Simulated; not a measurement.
All-electron atom: Fr in [Rn] 7s1. Calculated with a radial shooting solver on a logarithmic mesh with Libxc functionals: non-relativistic Kohn-Sham, LDA (Slater exchange, Perdew-Wang correlation), spin-polarised, spherical densities, point nucleus; open shells are filled with parallel spins first (spin-orbit coupling, left out, can overturn this in heavy ions); relativity is left out, which matters for an element this heavy.

Normalised radial functions P(r) = r R(r), r in bohr:

| r | 5d up | 6p up | 6d up |
|---|---|---|---|
| 0.001328 | 0.0000 | 0.0009 | 0.0000 |
| 0.00218 | 0.0001 | 0.0025 | 0.0000 |
| 0.003581 | 0.0003 | 0.0063 | 0.0001 |
| 0.00588 | 0.0014 | 0.0152 | 0.0002 |
| 0.009656 | 0.0055 | 0.0347 | 0.0010 |
| 0.01598 | 0.0207 | 0.0709 | 0.0036 |
| 0.02625 | 0.0683 | 0.1157 | 0.0120 |
| 0.0431 | 0.1875 | 0.1192 | 0.0328 |
| 0.07078 | 0.3725 | -0.0043 | 0.0651 |
| 0.1162 | 0.3812 | -0.1745 | 0.0661 |
| 0.1924 | -0.1694 | -0.0084 | -0.0310 |
| 0.3159 | -0.6136 | 0.2557 | -0.1048 |
| 0.5188 | 0.2361 | -0.1735 | 0.0528 |
| 0.852 | 1.1341 | -0.2974 | 0.1697 |
| 1.399 | 0.7060 | 0.4924 | -0.0720 |
| 2.316 | 0.1292 | 0.7244 | -0.3775 |
| 3.803 | 0.0057 | 0.2898 | -0.4427 |
| 6.245 | 0.0000 | 0.0374 | -0.3320 |
| 10.26 | 0.0000 | 0.0010 | -0.1412 |
| 16.84 | 0.0000 | 0.0000 | -0.0228 |

5d up: eigenvalue -64.200 eV, 2 radial nodes at r = 0.171, 0.473 bohr, <r> = 1.02 bohr, 90 % of the charge inside 1.50 bohr. 6p up: eigenvalue -12.670 eV, 4 radial nodes at r = 0.0700, 0.195, 0.450, 1.05 bohr, <r> = 2.31 bohr, 90 % of the charge inside 3.39 bohr. 6d up (empty): eigenvalue -1.009 eV, 3 radial nodes at r = 0.171, 0.462, 1.26 bohr, <r> = 5.05 bohr, 90 % of the charge inside 8.34 bohr.

Timing: the calculation behind this took 0.25 s of wall time on one thread (processor not recorded).
